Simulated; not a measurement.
Results of a calculation; reference values are marked as such.
Polarisability of the nobelium ion No2+, [Rn] 5f14, at imaginary frequency. Code: a radial shooting solver on a logarithmic mesh with Libxc functionals. Model: non-relativistic Kohn-Sham, PBE, spin-polarised, spherical densities, point nucleus; relativity is left out, which matters for an element this heavy. Response by self-consistent Sternheimer equations with the Hartree and adiabatic LDA kernel.

w (hartree),alpha1(iw) (bohr^3),alpha2(iw) (bohr^5)
0.00266,7.920,23.79
0.0143,7.919,23.79
0.0360,7.911,23.78
0.0697,7.886,23.73
0.118,7.823,23.61
0.186,7.686,23.35
0.280,7.415,22.81
0.413,6.923,21.77
0.605,6.122,19.93
0.892,4.982,16.96
1.35,3.627,12.82
2.12,2.310,8.119
3.59,1.241,4.046
6.94,0.5020,1.448
17.5,0.1167,0.2888

Static values: alpha1 = 7.921 bohr^3 (1.174 angstrom^3; uncoupled 16.32), alpha2 = 23.80 bohr^5, alpha3 = 185.4 bohr^7. C6 = 60.06, C8 = 972.4, triple-dipole C9 = 332.1 atomic units. One-pole (London) frequency 4 C6 / (3 alpha1^2) = 1.276 hartree, against 1.061 for minus the highest occupied eigenvalue.

Run time: the run behind this took 5.5 s (wall time) on one thread (processor not recorded).
